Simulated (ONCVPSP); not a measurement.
## Scattering properties, ONCV potential for lawrencium (Lr)

```
Element                 : Lr (Z = 103)
Generator               : ONCVPSP 4.0.1
Type                    : optimised norm-conserving Vanderbilt (ONCV)
Functional              : LDA (Perdew-Wang 92)
Relativity              : scalar-relativistic
Frozen core             : [Xe] 4f14 5d10
Valence charge          : 25
Reference configuration : 5f14 6s2 6p6 7s2 7p1
Partial waves           : 6s+7s: rc 2.05 bohr, ncon 5, nbas 8, qcut 6.6 1/bohr, 2 projectors; 6p+7p: rc 2.05 bohr, ncon 3, nbas 7, qcut 6.6 1/bohr, 3 projectors, debl 1.6 Ha; d scattering state at 0.29 Ha: rc 2.00 bohr, ncon 4, nbas 7, qcut 4.7 1/bohr, 2 projectors, debl 1.3 Ha; 5f: rc 1.10 bohr, ncon 4, nbas 8, qcut 18.6 1/bohr, 1 projector
Local potential         : polynomial inside 0.90 bohr (lpopt 5, dvloc0 0 Ha)
Core correction         : Teter function, fcfact 4.75, rcfact 1.45
```

In the d channel the program set the typed energies aside and used 0.050, 1.350 Ha.

The phase is arctan(r·R′/R) of the radial function R(r), unwrapped; energies in Ha, scanned from -4 to 5 Ha. A pole is an energy at which the radial function vanishes at the test radius. The pseudo phase is shifted by a multiple of π to meet the all-electron one at the reference energy, and phase errors are pseudo minus all-electron; the curves can meet again beyond the range given. Levels narrower than the energy grid can be missing from the lists of poles. Where the grid stepped over a known ghost or core level, its pole and its step of π were put in at the level’s energy.

| channel | radius (bohr) | reference energy (Ha) | poles, all-electron | poles, pseudo | unbroken range about the reference energy with phases within 0.05 rad | phase error 1 Ha above the reference energy (rad) |
| --- | --- | --- | --- | --- | --- | --- |
| s | 2.08 | -0.25 | -2.56, 3.73 | -2.56, 3.67 | the whole range | -0.001 |
| p | 2.08 | -0.07 | -0.64 | -2.75, -0.64 | above -2.8 | +0.000 |
| d | 2.03 | 0.05 | 1.63 | 1.63 | the whole range | -0.000 |
| f | 1.12 | -0.53 | 2.00 | 1.99 | the whole range | +0.000 |

Note: ghosts flagged at negative energy: s at -471.3 eV, p at -74.9 eV; GHOST(+) flagged for d at 28.6 eV. A true bound ghost makes a file unfit for plane-wave use.

Phases in the f channel:

| E (Ha) | all-electron | pseudo |
| --- | --- | --- |
| -3.98 | 0.937 | 0.936 |
| -3.50 | 0.821 | 0.819 |
| -3.02 | 0.645 | 0.642 |
| -2.54 | 0.367 | 0.365 |
| -2.06 | -0.042 | -0.044 |
| -1.58 | -0.504 | -0.506 |
| -1.10 | -0.869 | -0.869 |
| -0.62 | -1.107 | -1.107 |
| -0.14 | -1.261 | -1.261 |
| 0.34 | -1.366 | -1.366 |
| 0.82 | -1.443 | -1.443 |
| 1.30 | -1.503 | -1.503 |
| 1.78 | -1.551 | -1.552 |
| 2.26 | -1.593 | -1.593 |
| 2.74 | -1.630 | -1.631 |
| 3.22 | -1.665 | -1.666 |
| 3.70 | -1.699 | -1.700 |
| 4.18 | -1.733 | -1.735 |
| 4.66 | -1.769 | -1.771 |

Timing: the ONCVPSP run behind this needed 7.6 s on one thread (processor not recorded).
